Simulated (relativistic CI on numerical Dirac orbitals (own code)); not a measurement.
Cf XVI: q coefficients and field-shift factors

Computed by Dirac-Coulomb-Breit CI, KLI orbitals optimised for each configuration, derivatives by finite differences, unscaled Slater integrals, QED left out (own radial code, finite nucleus).

Configuration list (outside the closed core [Xe] 4f14 5d10): 5f3 6s2, 5f 6s2 6p2, 5f2 6s2 6p, 5f3 6s 6p, 5f5, 5f 6s2 6d2, 5f 6s2 6p 7s, 5f2 6s2 7p. Levels of other configurations are missing.

With x = (α/α₀)² − 1 an excitation energy changes as ω = ω₀ + qx; K = 2q/ω₀ is the relative enhancement. Terms are leading LS components, so labels can repeat. The field-shift factor is F = δν/δ⟨r²⟩ for the transition from the lowest level.

Lowest level 5f 6s2 6p2 2F°_5/2.

```tsv
Level	ω₀ (cm⁻¹)	q (cm⁻¹)	F (GHz/fm²)
5f2 6s2 6p 4I°_9/2	16377.1	373900	-278
5f 6s2 6p2 2F°_7/2	21953.9	59470	-26.4
5f2 6s2 6p 4G°_5/2	32792.4	353000	-260
5f2 6s2 6p 4H°_7/2	33010.5	350000	-258
5f2 6s2 6p 2D°_3/2	34076.2	410100	-303
5f2 6s2 6p 4I°_11/2	39928.0	397300	-277
5f2 6s2 6p 2G°_9/2	41393.6	397500	-278
5f2 6s2 6p 4G°_7/2	44106.5	390500	-273
5f2 6s2 6p 4F°_5/2	47250.8	396900	-278
5f2 6s2 6p 4G°_9/2	48570.0	462900	-328
5f2 6s2 6p 4G°_11/2	56785.2	418500	-282
5f2 6s2 6p 2I°_13/2	57386.0	404000	-275
5f2 6s2 6p 2F°_7/2	58347.3	378100	-263
5f2 6s2 6p 2D°_3/2	59049.0	462000	-326
5f3 6s2 4I°_9/2	60939.8	727200	-536
5f2 6s2 6p 4D°_1/2	63036.0	389000	-282
5f2 6s2 6p 2F°_5/2	66925.5	414300	-290
5f2 6s2 6p 4P°_1/2	68635.6	390300	-271
5f2 6s2 6p 2F°_7/2	68807.2	416600	-273
5f2 6s2 6p 4D°_3/2	69607.7	454700	-321
5f2 6s2 6p 2H°_9/2	70462.6	456600	-304
5f3 6s2 4I°_11/2	73233.3	762900	-576
5f2 6s2 6p 2K°_13/2	74384.6	477700	-325
```

At this charge transitions that keep the count of f electrons are usually good to a few per cent. Terms inside the open d or f shell come out 10 to 20 % too wide with unscaled integrals. Levels and lines within the n = 5 or 6 shells can be off by up to 10 % or somewhat more, and those that change n by about 2 %, since core polarisation is missing. Levels that differ in their count of f electrons can be misplaced by several ten thousand cm⁻¹, since the correlation energy of f electrons is missing or only estimated; rates across such gaps can be off by orders of magnitude. The computed lowest level isn't the tabulated ground level, which NIST ASD gives as 5f3 °; for such ions that label comes from theory and may be the wrong one.

Task: Which transition from the lowest level has the largest |K|?

Result: 5f2 6s2 6p 4I°_9/2 at 16377.1 cm⁻¹, K = 45.7.
